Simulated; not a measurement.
Calculated with an electronic-structure code (gas phase, PBE0-D4/def2-TZVP geometries, no zero-point term in ΔE). CBS: MP2 limit from def2 TZ/QZ plus the TZ coupled-cluster correction, frozen cores. This one scheme is used for every species. Functionals use def2-TZVPP. B3LYP here is the variant with VWN-RPA as its local correlation; programs differ in this. Triplets are unrestricted, without spin–orbit coupling. Each species was taken in one conformer, which may not be the lowest.

Reaction (formal loss of a carbene): `CC[SiH2]F` → `C[SiH2]F` + `[CH2]` (triplet)

(1) Is it downhill or uphill in electronic energy at CCSD(T)/CBS, and by how much? (Best estimate.)

(2) What do these levels give: PBE0-D4, B3LYP-D4, PBE, BLYP, PBE0, B3LYP, r2SCANh, BHLYP, MP2/def2-SVP, HF/def2-TZVPP, CCSD/def2-TZVPP, CCSD/CBS(def2)? (An estimate is asked.)

Largest T1 diagnostic among the species: 0.011.

Results:

(1) The calculation gave: Uphill: ΔE = +101.2 kcal/mol.

(2) The calculation gave: PBE0-D4 100.7, B3LYP-D4 99.4, PBE 101.2, BLYP 96.0, PBE0 99.4, B3LYP 97.0, r2SCANh 94.7, BHLYP 94.9, MP2/def2-SVP 99.9, HF/def2-TZVPP 66.0, CCSD/def2-TZVPP 96.0, CCSD/CBS(def2) 98.6 kcal/mol.

From r2SCAN to r2SCAN0 (25 % exact exchange), in def2-TZVPP and without D4, ΔE moves by −0.9 kcal/mol. Leaving LDA and LC-ωPBE aside and taking each functional with its dispersion term where it has one, the values, not all of them listed here, spread over 9.1 kcal/mol, from r2SCAN0-D4 to ωB97X-V. LDA lies +17.3 kcal/mol from PBE without D4.

Wall times of runs on species here (3 to 11 atoms): LC-wPBE/def2-TZVPP single point (2 runs), 0.55 to 2.7 s each on 2 threads; PBE0-D4/def2-TZVP vibrational analysis (3 runs), 1.9 s to 1.7 min each on 2 threads, plus one NVIDIA H100 GPU for one of the runs. The processor was AMD EPYC 7R13. The hosts and some GPUs were shared, and the program was a development build.
